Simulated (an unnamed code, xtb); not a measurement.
PBE against PBE0 for BH3(HNMe2), multiplicity 1. Each level is taken at its own relaxed geometries (xtb for GFN2-xTB; the unnamed code for the rest; where no basis is named, def2-TZVP; DFT functionals carry a dispersion term only where D3 is named).

The structure compared is the lowest at PBE0 among those that both levels reach and that pass the checks made (modes over 15 cm⁻¹, clear bonding, no singlet with degenerate open orbitals and, where defined, T1 under 0.022 for singlets or 0.03 for open shells and <S²> within 0.1 of the pure value). Its geometry at PBE0:

```xyz
14

B      1.2678     0.2559     0.7880
H      1.8413    -0.7741     1.0788
H      1.7781     0.8367    -0.1497
H      1.0732     0.9769     1.7453
C     -0.1216    -1.1287    -0.8612
N     -0.2051    -0.1916     0.2665
C     -1.0422     0.9698    -0.0614
H     -1.1161    -1.4442    -1.1872
H      0.3936    -0.6271    -1.6799
H      0.4683    -1.9914    -0.5578
H     -0.6352    -0.6783     1.0484
H     -2.0387     0.6594    -0.3863
H     -0.5505     1.5262    -0.8588
H     -1.1127     1.6105     0.8153
```
Charge 0, spin multiplicity 1.

```json
[
 {"quantity": "zwitterionic isomer H3B–CH(CH3)–NH3 (bonds: 1 B–C, 3 B–H, 1 C–C, 4 C–H, 1 C–N, 3 H–N) (C1) above B(H)3(HNMe2) (Cs) (kcal/mol)", "GFN2-xTB": "42.9", "PBE": "21.5", "PBE0": "22.7", "PBE − PBE0": "-1.2"},
 {"quantity": "mean B–H bond (Å)", "GFN2-xTB": "1.192", "PBE": "1.220", "PBE0": "1.215", "PBE − PBE0": "+0.005"},
 {"quantity": "mean C–H bond (Å)", "GFN2-xTB": "1.090", "PBE": "1.098", "PBE0": "1.090", "PBE − PBE0": "+0.007"},
 {"quantity": "mean N–B bond (Å)", "GFN2-xTB": "1.645", "PBE": "1.636", "PBE0": "1.625", "PBE − PBE0": "+0.011"},
 {"quantity": "mean N–C bond (Å)", "GFN2-xTB": "1.457", "PBE": "1.483", "PBE0": "1.469", "PBE − PBE0": "+0.014"},
 {"quantity": "mean N–H bond (Å)", "GFN2-xTB": "1.016", "PBE": "1.026", "PBE0": "1.016", "PBE − PBE0": "+0.009"},
 {"quantity": "highest mode (cm⁻¹)", "GFN2-xTB": "3350", "PBE": "3384", "PBE0": "3510", "PBE − PBE0": "-126"},
 {"quantity": "harmonic zero-point energy (kcal/mol)", "GFN2-xTB": "77.79", "PBE": "77.29", "PBE0": "79.70", "PBE − PBE0": "-2.41"}
]
```

Energy differences are electronic, without zero-point terms. The ab initio and DFT runs are restricted. Only some starts were tried; other isomers or loose complexes may lie lower. Modes are matched by rank, not by symmetry. 

PBE0 is itself an approximate functional, so these are differences between two approximations. Differences are taken before rounding.
Bonds are judged by distance (1.2 times the sum of covalent radii, 1.32 for bridging hydrogen, 1.5 where pieces are held stiffly; atoms across a flat four-ring of two O, N, S or halogen bridges, and doubly bridged s-block atoms, are not joined).
